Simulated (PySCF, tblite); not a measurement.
Isomers of C4H14N2Si2. All values are computed: GFN2-xTB (tblite) harmonic vibrations without scaling, gas phase. Against measured fundamentals such values can be off by several per cent, at times by over 20. Modes of hydrogen on silicon can be 10 to 20 % off. One conformer each.

Electronic energies: PBE0/pcSseg-1 single points on the GFN2-xTB geometries (PySCF, gas phase).

```json
{"SMILES": "[SiH3][C@H]1CCCNN1[SiH3]", "electronic energy, lowest = 0 (kcal/mol)": "74.9"}
{"SMILES": "CC(C)(C)N1[SiH2]N[SiH2]1", "electronic energy, lowest = 0 (kcal/mol)": "0.0"}
{"SMILES": "CCN1[SiH2]CN[Si@H]1C", "electronic energy, lowest = 0 (kcal/mol)": "1.4"}
{"SMILES": "CC1([Si](N)(N)[SiH3])CC1", "electronic energy, lowest = 0 (kcal/mol)": "24.9"}
{"SMILES": "[SiH3]N[C@H]1CCN([SiH3])C1", "electronic energy, lowest = 0 (kcal/mol)": "44.7"}
{"SMILES": "N[SiH2][SiH2]NC1CCC1", "electronic energy, lowest = 0 (kcal/mol)": "43.6"}
```

**Question.** How do GFN2-xTB zero-point energies change the relative energies?

**Answer.** 
| SMILES | ZPE (kcal/mol) | of it from modes above 1550 cm⁻¹ | electronic (kcal/mol) | with ZPE, lowest = 0 (kcal/mol) | lowest mode (cm⁻¹) | rings |
| --- | --- | --- | --- | --- | --- | --- |
| CC(C)(C)N1[SiH2]N[SiH2]1 | 109.1 | 56.9 | 0.0 | 0.0 | 35 | 1 |
| CCN1[SiH2]CN[Si@H]1C | 110.9 | 57.0 | 1.4 | 3.1 | 52 | 1 |
| CC1([Si](N)(N)[SiH3])CC1 | 109.2 | 59.9 | 24.9 | 25.0 | 13 | 1 |
| N[SiH2][SiH2]NC1CCC1 | 109.3 | 57.1 | 43.6 | 43.8 | 20i | 1 |
| [SiH3]N[C@H]1CCN([SiH3])C1 | 107.6 | 53.7 | 44.7 | 43.2 | 39 | 1 |
| [SiH3][C@H]1CCCNN1[SiH3] | 107.7 | 53.5 | 74.9 | 73.4 | 69 | 1 |

The zero-point energies span 3.3 kcal/mol, from `[SiH3]N[C@H]1CCN([SiH3])C1` to `CCN1[SiH2]CN[Si@H]1C`. Slightly imaginary modes are left out of the zero-point energy: `N[SiH2][SiH2]NC1CCC1` 19.6i cm⁻¹. The lowest isomer stays, but the order above it changes.

**Question.** And how do the electronic energies of GFN2-xTB itself compare?

**Answer.** `CC(C)(C)N1[SiH2]N[SiH2]1` 0.0; `CCN1[SiH2]CN[Si@H]1C` 16.7; `CC1([Si](N)(N)[SiH3])CC1` 61.7; `N[SiH2][SiH2]NC1CCC1` 45.7; `[SiH3]N[C@H]1CCN([SiH3])C1` 13.1; `[SiH3][C@H]1CCCNN1[SiH3]` 49.2 kcal/mol, lowest = 0. Against the energies above, taken from the same isomer `CC(C)(C)N1[SiH2]N[SiH2]1`, the largest difference is 36.8 kcal/mol.

**Question.** What do entropy and thermal enthalpy add at 298.15 K and 1 bar (rigid rotor, harmonic oscillator, one conformer each)?

**Answer.** 
```csv
SMILES,point group,symmetry number,S (cal/(mol K)),H − H(0) (kcal/mol),ZPE + H − H(0) − TS (kcal/mol)
CC(C)(C)N1[SiH2]N[SiH2]1,Cs,1,104.7,8.07,86.0
CCN1[SiH2]CN[Si@H]1C,C1,1,106.1,8.02,87.2
[SiH3]N[C@H]1CCN([SiH3])C1,C1,1,103.5,7.49,84.2
[SiH3][C@H]1CCCNN1[SiH3],C1,1,99.4,7.25,85.3
```

Not tabulated: `CC1([Si](N)(N)[SiH3])CC1` (lowest mode only 13 cm⁻¹); `N[SiH2][SiH2]NC1CCC1` (lowest mode only 20i cm⁻¹).

Wall time of the runs with 22 atoms in the input, where recorded: PBE0/pcSseg-1 NMR shielding in PySCF (6 runs), 62 s to 2.6 min each. They ran on one thread of various Arm Neoverse and Intel Xeon processors (where recorded). The times give a sense of scale. Some hosts were shared, so the times are rough.
